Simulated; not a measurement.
Two structures of C2H10F2Si, singlet, reached by relaxing down either side of one saddle point (PBE0-D4/def2-TZVP). Energies are electronic, without zero-point energy. Program: an electronic-structure code. Basis: def2-TZVPP and def2-QZVPP. Cores are frozen in the correlated methods. Extrapolation: Hartree–Fock as exp(−7.88 √X), correlation as X^−2.97. First:

Si1  (-0.647, -0.067, -0.033)
H2  (-0.144, 0.254, 1.358)
C3  (-2.080, -1.241, 0.187)
C4  (0.762, -0.775, -1.020)
H5  (-1.107, 1.229, -0.598)
H6  (2.341, 2.189, 0.306)
F7  (2.746, 2.030, -0.520)
H8  (0.743, 1.454, 1.612)
F9  (1.369, 2.150, 1.714)
H10  (-2.866, -0.795, 0.800)
H11  (-2.512, -1.496, -0.784)
H12  (-1.756, -2.168, 0.666)
H13  (0.426, -1.025, -2.030)
H14  (1.579, -0.054, -1.102)
H15  (1.146, -1.686, -0.556)
(Å)

Second:

Si1  (-0.445, 0.306, -1.127)
H2  (0.676, -0.969, 2.897)
C3  (-1.799, -0.198, 0.030)
C4  (1.032, -0.809, -1.082)
H5  (-0.950, 0.499, -2.510)
H6  (1.095, 1.947, 0.709)
F7  (0.063, 1.788, -0.658)
H8  (0.941, -0.302, 2.687)
F9  (1.620, 1.798, 1.465)
H10  (-2.620, 0.522, 0.013)
H11  (-2.200, -1.173, -0.258)
H12  (-1.427, -0.274, 1.055)
H13  (0.756, -1.819, -1.399)
H14  (1.817, -0.449, -1.751)
H15  (1.442, -0.869, -0.071)
(Å)

(1) Which bonds change from the first to the second?

(2) Give the saddle point's structure and its height above each. (An estimate is asked for; the value comes from the calculation.)

No T1 diagnostic of these runs exceeds 0.012.

## Answers

(1) C₂H₈Si (C[SiH2]C) + HF + HF → C₂H₇FSi (C[SiH](C)F) + HF + H₂; bonds formed: Si1–F7, H2–H8, H6–F9; bonds broken: Si1–H2, H6–F7, H8–F9.

(2) Computed: 1.535 eV above the first and 2.733 eV above the second (CCSD(T) at an estimated basis limit (MP2 extrapolated from triple and quadruple zeta, plus CCSD(T) − MP2 in triple zeta)).
```xyz
15
angstrom
Si -0.3492 0.3118 -0.3436
H -0.1280 0.4576 1.3341
C -1.7614 -0.8071 0.2201
C 0.9414 -0.7958 -1.0951
H -1.0609 1.3053 -1.1821
H 1.5236 1.7403 0.7120
F 0.9696 1.7943 -0.2741
H 0.6803 0.7945 1.6172
F 1.7552 1.4170 1.7785
H -2.5169 -0.2532 0.7835
H -2.2513 -1.2173 -0.6704
H -1.4160 -1.6400 0.8379
H 0.4567 -1.6085 -1.6419
H 1.6043 -0.2511 -1.7667
H 1.5529 -1.2478 -0.3093
```

For scale, one of the runs: CCSD(T)/def2-TZVPP, 306 basis functions, launched by `dft run in.yaml --threads 8 --pin off --events-out ev --progress --plain --max-ram 19148MiB`. The run took 6.8 min on 8 CPU threads of an Arm Neoverse N1 (shared host), with 11 GiB of host memory at its peak.
